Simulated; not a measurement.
Results of a calculation; reference values are marked as such.
Question: Ionisation of Fr, [Rn] 7s1, to Fr+, [Rn], under several functionals. Scalar-relativistic Kohn-Sham, spin-polarised, spherical densities, point nucleus; open shells are filled with parallel spins first (spin-orbit coupling, left out, can overturn this in heavy ions); a radial shooting solver on a logarithmic mesh with Libxc functionals. Known Delta-SCF values: SOGGA 4.044 eV; PBE 4.153 eV. What does OLYP give, and what is its highest occupied eigenvalue?

Answer: 3.915 eV by Delta-SCF; the 7s eigenvalue is -2.081 eV. NIST: 4.073 eV (measured).

Time and hardware: 14 timed runs behind this needed 0.34 to 0.39 s of wall time each (median 0.36 s), on one thread (processor not recorded).
